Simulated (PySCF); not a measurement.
Isomers of C5H9BO2, mass 112.070 u with the commonest isotopes. Computed with PySCF 2.14.0, PBE0-D3(BJ)/def2-SVP geometry optimisation, gas phase. One conformer each, none proved a minimum here; rigid rotors.

Problem. Order these by rotational constant A, smallest first.
A. `[CH3:1][C@@H:2]1[CH2:3]/[C:4]1=[CH:5]\[B:6]([OH:7])[OH:8]` with C5–B6–O7–H 180°, C5–B6–O8–H 0°
B. `[CH2:1]1[CH2:2][O:3][B:4]([CH:5]2[CH2:6][CH2:7]2)[O:8]1` with O3–B4–C5–C6 -37°
C. `[CH2:1]=[C:2]=[CH:3][B:4]([O:5][CH3:6])[O:7][CH3:8]` with C2–C3–B4–O5 -179°, C3–B4–O5–C6 0°, C3–B4–O7–C8 -179°

Solution. C (2652 MHz), A (4985 MHz), B (5271 MHz).

Problem. Order these by dipole moment, largest first.
A. `[CH2:1]=[C:2]=[CH:3][B:4]([O:5][CH3:6])[O:7][CH3:8]` with C2–C3–B4–O5 -179°, C3–B4–O5–C6 0°, C3–B4–O7–C8 -179°
B. `[CH3:1][C@@H:2]1[CH2:3]/[C:4]1=[CH:5]\[B:6]([OH:7])[OH:8]` with C5–B6–O7–H 180°, C5–B6–O8–H 0°
C. `[CH2:1]1[CH2:2][O:3][B:4]([CH:5]2[CH2:6][CH2:7]2)[O:8]1` with O3–B4–C5–C6 -37°

Solution. B (2.01 D), C (1.59 D), A (1.26 D).

Problem. Order these by out-of-plane moment Σ m c² = (Ia + Ib − Ic)/2, largest first.
A. `[CH2:1]1[CH2:2][O:3][B:4]([CH:5]2[CH2:6][CH2:7]2)[O:8]1` with O3–B4–C5–C6 -37°
B. `[CH3:1][C@@H:2]1[CH2:3]/[C:4]1=[CH:5]\[B:6]([OH:7])[OH:8]` with C5–B6–O7–H 180°, C5–B6–O8–H 0°
C. `[CH2:1]=[C:2]=[CH:3][B:4]([O:5][CH3:6])[O:7][CH3:8]` with C2–C3–B4–O5 -179°, C3–B4–O5–C6 0°, C3–B4–O7–C8 -179°

Solution. A (22.99 u·Å²), B (17.01 u·Å²), C (5.00 u·Å²).

| SMILES | point group | Ia (u·Å²) | Ib (u·Å²) | Ic (u·Å²) | κ | μa (D) | μb (D) | μc (D) |
| --- | --- | --- | --- | --- | --- | --- | --- | --- |
| C=C=CB(OC)OC | – | 190.53 | 363.69 | 544.22 | -0.47 | 0.87 | 0.92 | 0.04 |
| C1COB(C2CC2)O1 | near Cs | 95.87 | 377.97 | 427.86 | -0.92 | 1.50 | 0.52 | 0.00 |
| C[C@@H]1C/C1=C\B(O)O | C1 | 101.39 | 505.95 | 573.32 | -0.94 | 1.64 | 1.15 | 0.09 |

Run times: 3 timed runs behind this (PBE0-D3(BJ)/def2-SVP geometry optimisation; inputs of 17 atoms) needed 2.1 to 3.3 min of wall time each, on one thread of Arm Neoverse N1. The hosts were shared with other jobs.
